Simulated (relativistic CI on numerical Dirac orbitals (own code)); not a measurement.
**Hyperfine structure of Ac39+, mass number 227**

Method of calculation: Dirac-Coulomb-Breit CI, separate exchange-only KLI orbitals for each configuration, a model potential for QED, unscaled Slater integrals (own radial code, finite nucleus).

CI space (outside the closed core [Ar] 3d10): 4s²4p⁶4d¹⁰4f⁴, 4s²4p⁶4d¹⁰4f³5s, 4s²4p⁵4d¹⁰4f⁵, 4s²4p⁶4d¹⁰4f²5s², 4s²4p⁶4d¹⁰4f²5s5p, 4s4p⁶4d¹⁰4f⁵, 4s²4p⁶4d¹⁰4f³5d, 4s²4p⁶4d¹⁰4f²5p², 4s²4p⁶4d⁹4f³5s², 4s²4p⁶4d¹⁰4f³6s. Levels of other configurations are missing.

Nuclear spin I = 3/2, μ = 1.1 μN, Q = 1.74 b (tables of Stone and Pyykkö). The electronic factors are computed for point nuclear moments, without core polarisation or the Bohr-Weisskopf and QED corrections.

| Level | E (cm⁻¹) | A (MHz) | B (MHz) |
| --- | --- | --- | --- |
| 4s²4p⁶4d¹⁰4f⁴ ⁵I4 | 0.0 | 7766 | -11100 |
| 4s²4p⁶4d¹⁰4f⁴ ⁵I5 | 65738.3 | 6085 | -8270 |
| 4s²4p⁶4d¹⁰4f⁴ ⁵I6 | 98328.2 | 5813 | -2640 |
| 4s²4p⁶4d¹⁰4f⁴ ⁵F1 | 103483.2 | 13850 | 2570 |

Levels with J = 0, under 50 % of one LS term, or S terms without an open s electron are left out. Small factors come from cancelling terms and can be off by tens of per cent or more.

At this charge energies of transitions that change n are usually good to better than 1 %, and those within a shell (Δn = 0) to a few per cent. Terms inside the open d or f shell come out 10 to 20 % too wide with unscaled integrals.

Task: Give the hyperfine levels of 4s²4p⁶4d¹⁰4f⁴ ⁵I4 relative to its centre of gravity.

Result: With K = F(F + 1) − I(I + 1) − J(J + 1), E = AK/2 + B[¾K(K + 1) − I(I + 1)J(J + 1)]/[2I(2I − 1)J(2J − 1)]: F = 5/2: -63670, F = 7/2: -28890, F = 9/2: 8720, F = 11/2: 43830 MHz.

LS names give the leading component of a level, which can be under half, so a name can repeat, a term be missing and a line seem to break the LS rules.

The run behind this took 2.2 s of wall time on one thread (processor not recorded).
